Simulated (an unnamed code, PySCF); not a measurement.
Process, species as SMILES: FSF [fluoro thiohypofluorite] -> FSF as triplet, charge 0
All structures are relaxed separately with B3LYP-D3(BJ) in the unnamed code; no conformer search. The triplet is the strongly bent C2v structure, with an F-S-F angle narrower than the singlet's. It is not the lowest triplet of SF2, which is nearly linear and was not computed.

Wanted: adiabatic triplet-singlet gap to this strongly bent triplet (0 K, with B3LYP-D3(BJ) harmonic zero-point energies), in kcal/mol. Frozen core in correlated methods unless marked; unrestricted references for open shells; no spin-orbit coupling. Non-relativistic. Basis-set limits of correlation are two-point, X^-3; Hartree-Fock from the larger set.

```json
[
 {"level": "HF/6-31G*", "program": "unnamed code", "adiabatic triplet-singlet gap (kcal/mol)": "45.5", "minus last row": "-4.2"},
 {"level": "HF/cc-pVTZ", "program": "unnamed code", "adiabatic triplet-singlet gap (kcal/mol)": "44.0", "minus last row": "-5.7"},
 {"level": "HF/def2-TZVPD", "program": "PySCF", "adiabatic triplet-singlet gap (kcal/mol)": "43.0", "minus last row": "-6.7"},
 {"level": "BP86-D3(BJ)/def2-TZVPD", "program": "PySCF + dftd3", "adiabatic triplet-singlet gap (kcal/mol)": "40.4", "minus last row": "-9.3"},
 {"level": "TPSS/def2-TZVPD", "program": "PySCF", "adiabatic triplet-singlet gap (kcal/mol)": "40.5", "minus last row": "-9.2"},
 {"level": "TPSS-D4/def2-TZVPD", "program": "PySCF + dftd4", "adiabatic triplet-singlet gap (kcal/mol)": "40.5", "minus last row": "-9.2"},
 {"level": "M06-L-D4/def2-TZVPD", "program": "PySCF + dftd4", "adiabatic triplet-singlet gap (kcal/mol)": "43.4", "minus last row": "-6.3"},
 {"level": "r2SCAN-D3(BJ)/def2-TZVPD", "program": "unnamed code + dftd3", "adiabatic triplet-singlet gap (kcal/mol)": "38.5", "minus last row": "-11.2"},
 {"level": "PBE0/def2-SVP", "program": "unnamed code", "adiabatic triplet-singlet gap (kcal/mol)": "46.0", "minus last row": "-3.7"},
 {"level": "r2SCANh-D4/def2-TZVPD", "program": "unnamed code + dftd4", "adiabatic triplet-singlet gap (kcal/mol)": "39.6", "minus last row": "-10.1"},
 {"level": "r2SCANh/def2-TZVPD", "program": "unnamed code", "adiabatic triplet-singlet gap (kcal/mol)": "39.6", "minus last row": "-10.1"},
 {"level": "MN15-D3(BJ)/def2-TZVPD", "program": "PySCF + dftd3", "adiabatic triplet-singlet gap (kcal/mol)": "52.0", "minus last row": "2.3"},
 {"level": "B2PLYP-D3(BJ)/def2-TZVPD", "program": "unnamed code + dftd3", "adiabatic triplet-singlet gap (kcal/mol)": "45.0", "minus last row": "-4.7"},
 {"level": "PBE-QIDH/def2-TZVPD", "program": "unnamed code", "adiabatic triplet-singlet gap (kcal/mol)": "46.5", "minus last row": "-3.2"},
 {"level": "MP2/cc-pV(T+d)Z", "program": "unnamed code", "adiabatic triplet-singlet gap (kcal/mol)": "49.5", "minus last row": "-0.2"},
 {"level": "SCS-MP2/aug-cc-pV(T+d)Z", "program": "unnamed code", "adiabatic triplet-singlet gap (kcal/mol)": "51.6", "minus last row": "1.9"},
 {"level": "SCS-MP2/cc-pV(T+d)Z", "program": "unnamed code", "adiabatic triplet-singlet gap (kcal/mol)": "52.9", "minus last row": "3.2"},
 {"level": "CCSD/cc-pV(T+d)Z", "program": "unnamed code", "adiabatic triplet-singlet gap (kcal/mol)": "50.1", "minus last row": "0.4"},
 {"level": "CCSD(T)/STO-3G", "program": "unnamed code", "adiabatic triplet-singlet gap (kcal/mol)": "79.4", "minus last row": "29.7"},
 {"level": "CCSD(T)/cc-pV(T+d)Z", "program": "unnamed code", "adiabatic triplet-singlet gap (kcal/mol)": "49.2", "minus last row": "-0.5"},
 {"level": "CCSD(T)/CBS(cc-pV(T+d)Z,cc-pV(Q+d)Z)", "program": "unnamed code", "adiabatic triplet-singlet gap (kcal/mol)": "49.7", "minus last row": "0.0"}
]
```
